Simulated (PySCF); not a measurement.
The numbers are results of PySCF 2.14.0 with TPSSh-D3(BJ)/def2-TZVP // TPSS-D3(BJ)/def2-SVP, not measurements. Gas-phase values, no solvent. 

Reference species: [Cu(CO)(CH3)] (neutral, multiplicity 1).

```json
{
  "HOMO": "-6.03 eV",
  "LUMO": "-2.68 eV"
}
```

Changed species: [Cu(C2H4)(CH3)] (L = C2H4, X = CH3; the reference has L = CO, X = CH3).

Problem. Give the shifts of the HOMO and LUMO.

Solution. the HOMO rises by 0.64 eV, to -5.39 eV; the LUMO rises by 0.65 eV, to -2.03 eV.
